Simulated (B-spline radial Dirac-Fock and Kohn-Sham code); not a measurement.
Scattering functions of No

System: neutral nobelium in the configuration [Rn] 5f14 7s2.

The run's input, task.json:

```json
{"items": [{
  "Z": 102,
  "q": 0,
  "cfg": [[1, 0, 2], [2, 0, 2], [2, 1, 6], [3, 0, 2], [3, 1, 6], [3, 2, 10], [4, 0, 2], [4, 1, 6], [4, 2, 10], [4, 3, 14], [5, 0, 2], [5, 1, 6], [5, 2, 10], [5, 3, 14], [6, 0, 2], [6, 1, 6], [7, 0, 2]],
  "A": 259,
  "rrms": 5.8989,
  "do": ["scatter"],
  "s": [0.0, 0.05, 0.1, 0.15, 0.2, 0.25, 0.3, 0.35, 0.4, 0.45, 0.5, 0.6, 0.7, 0.8, 0.9, 1.0, 1.1, 1.2, 1.4, 1.6, 1.8, 2.0, 2.5, 3.0, 3.5, 4.0, 5.0, 6.0],
  "pz": [0, 0.1, 0.2, 0.3, 0.4, 0.5, 0.6, 0.8, 1.0, 1.2, 1.4, 1.6, 1.8, 2.0, 2.5, 3.0, 4.0, 5.0, 7.0, 10.0, 15.0, 20.0, 30.0, 40.0, 60.0, 100.0],
  "hv_scatter": [1000, 2000, 5000, 8047.8, 10000, 17479.3, 20000, 30000, 50000, 100000, 200000, 500000, 1000000]
}]}
```

Command: `python xray_run.py task.json out`

Model: configuration-average Dirac-Fock orbitals. Program: a radial B-spline solver. f₀ is the Fourier transform of the spherical electron density, S the Waller-Hartree incoherent function, and s = sin θ/λ.

| s (Å⁻¹) | f₀ | S |
| --- | --- | --- |
| 0 | 102.000 | 0.000 |
| 0.05 | 100.485 | 1.984 |
| 0.1 | 96.905 | 5.506 |
| 0.15 | 92.518 | 9.006 |
| 0.2 | 87.776 | 12.328 |
| 0.25 | 82.882 | 15.312 |
| 0.3 | 78.049 | 18.041 |
| 0.35 | 73.456 | 20.638 |
| 0.4 | 69.205 | 23.140 |
| 0.45 | 65.334 | 25.539 |
| 0.5 | 61.833 | 27.827 |
| 0.6 | 55.816 | 32.115 |
| 0.7 | 50.860 | 36.086 |
| 0.8 | 46.711 | 39.748 |
| 0.9 | 43.180 | 43.114 |
| 1 | 40.126 | 46.233 |
| 1.1 | 37.437 | 49.147 |
| 1.2 | 35.026 | 51.863 |
| 1.4 | 30.790 | 56.622 |
| 1.6 | 27.104 | 60.470 |
| 1.8 | 23.881 | 63.614 |
| 2 | 21.134 | 66.320 |
| 2.5 | 16.345 | 72.124 |
| 3 | 13.743 | 77.049 |
| 3.5 | 12.050 | 81.067 |
| 4 | 10.561 | 84.182 |
| 5 | 7.892 | 88.509 |
| 6 | 6.107 | 91.452 |

f₀ starts at the number of electrons, 102, and has fallen to half at s ≈ 0.70 Å⁻¹. The sum of ⟨r²⟩ over the electrons is 88.64 bohr². It fixes the forward electron scattering factor, f_e(0) = (a₀/3)Σ⟨r²⟩ = 15.635 Å.

Values without a named source are computed, but for edge energies of neutral atoms, which are taken from tables.
